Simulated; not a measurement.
Born–Oppenheimer molecular dynamics of F3GeHO (6 atoms, charge 0, multiplicity 1). It goes on from the last frame of an earlier run, with new velocities.

These are results of RKS PBE/def2-SVP, not measurements.

```
ensemble        : NVT, Nosé–Hoover chain
time step       : 0.5 fs
steps asked     : 100
set temperature : 1000 K
thermostat      : time constant 20 fs, chain length 3
seed            : 836197
```

First frame:

```xyz
6
Properties=species:S:1:pos:R:3
Ge -0.037 0.004 0.023
O -0.157 -0.028 1.764
H 0.273 -0.868 2.073
F 1.589 -0.004 -0.599
F -0.714 1.476 -0.579
F -0.750 -1.466 -0.532
```

Q: What does the run give?

A: All steps were run.

```
steps done                                               : 100
time covered                                             : 50 fs
mean temperature over the second half                    : 656 K
spread of the potential energy over the second half      : 23.4 meV per atom
mean potential energy of the second half above the start : 91.0 meV per atom
```

The conserved energy stayed within 0.28 meV per atom of its start (net change 0.11 meV per atom), so the integration is sound. The mean temperature of the second half is 34 % below the set value. A run of 0.05 ps of so small a system gives no equilibrium averages.

Q: What happens to the structure?

A: The same pairs are bonded in the first frame and the last. Pairs count as bonded within 1.25 times the sum of covalent radii (0.12 Å more for H–H). The details hang on the random start.

Q: How do temperature and energy run in time?

A: 
| time (fs) | T (K) | potential energy less start (eV) | conserved less start (meV/atom) |
| --- | --- | --- | --- |
| 0.0 | 1000 | 0.000 | 0.00 |
| 2.5 | 934 | 0.034 | 0.06 |
| 5.0 | 856 | 0.076 | 0.03 |
| 7.5 | 760 | 0.129 | 0.02 |
| 10.0 | 647 | 0.193 | 0.09 |
| 12.5 | 621 | 0.215 | 0.01 |
| 15.0 | 564 | 0.258 | 0.12 |
| 17.5 | 607 | 0.254 | 0.00 |
| 20.0 | 594 | 0.286 | 0.10 |
| 22.5 | 679 | 0.276 | 0.00 |
| 25.0 | 696 | 0.312 | 0.06 |
| 27.5 | 690 | 0.371 | 0.08 |
| 30.0 | 639 | 0.453 | 0.05 |
| 32.5 | 475 | 0.590 | 0.17 |
| 35.0 | 380 | 0.674 | 0.03 |
| 37.5 | 240 | 0.773 | 0.24 |
| 40.0 | 423 | 0.699 | 0.03 |
| 42.5 | 599 | 0.639 | 0.23 |
| 45.0 | 940 | 0.499 | 0.09 |
| 47.5 | 1117 | 0.445 | 0.17 |
| 50.0 | 1224 | 0.422 | 0.11 |

Time of the run: 4.1 min on 1 thread of Arm Neoverse V1, on a shared host, peak memory 0.12 GiB.
